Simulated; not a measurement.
The numbers below are computed, except where a source is named.
The table gives one normalised radial function P(r) = r R(r) of Pu57+ in [Kr] 4d1 (r in bohr). Level of theory: scalar-relativistic Kohn-Sham, LDA (Slater exchange, VWN5 correlation), spin-polarised, spherical densities, finite nucleus; open shells are filled with parallel spins first (spin-orbit coupling, left out, can overturn this in heavy ions); Fermi nuclear charge, rms radius 5.8948 fm (a radial shooting solver on a logarithmic mesh with Libxc functionals).

r,P
0.0006021,0.0000
0.0006788,0.0000
0.0007593,0.0000
0.0008561,0.0001
0.0009653,0.0001
0.001088,0.0001
0.001227,0.0001
0.001384,0.0002
0.001547,0.0003
0.001745,0.0003
0.001967,0.0005
0.002218,0.0007
0.002501,0.0009
0.00282,0.0012
0.003154,0.0017
0.003556,0.0023
0.004009,0.0031
0.004521,0.0042
0.005097,0.0058
0.005747,0.0079
0.006428,0.0106
0.007247,0.0144
0.008171,0.0196
0.009213,0.0266
0.01039,0.0359
0.01162,0.0474
0.0131,0.0636
0.01477,0.0849
0.01665,0.1126
0.01878,0.1485
0.02117,0.1943
0.02368,0.2479
0.0267,0.3186
0.0301,0.4048
0.03394,0.5077
0.03827,0.6274
0.04315,0.7620
0.04826,0.8972
0.05441,1.0451
0.06135,1.1847
0.06917,1.2997
0.07799,1.3697
0.08724,1.3739
0.09836,1.2908
0.1109,1.0980
0.125,0.7849
0.141,0.3561
0.159,-0.1642
0.1778,-0.6923
0.2005,-1.2433
0.226,-1.7074
0.2548,-2.0163
0.2873,-2.1242
0.324,-2.0226
0.3624,-1.7681
0.4086,-1.3888
0.4606,-0.9805
0.5194,-0.6166
0.5856,-0.3415
0.6603,-0.1644
0.7385,-0.0722
0.8327,-0.0253
0.9388,-0.0073

Which n and l does it have? It may be an empty orbital.

Answer. n = 4, l = 2: the number of nodes gives n - l - 1 = 1, the rise at small r (about r^(l+1), flatter next to the nucleus through relativity) gives l, and the extent must fit the shell. The curve is that of 4d down; the table hardly tells the two spins apart. 4d down (empty): eigenvalue -3453.2 eV, 1 radial node at r = 0.153 bohr, <r> = 0.294 bohr, 90 % of the charge inside 0.427 bohr.

Timing: the calculation behind this took 0.19 s of wall time on one thread (processor not recorded).
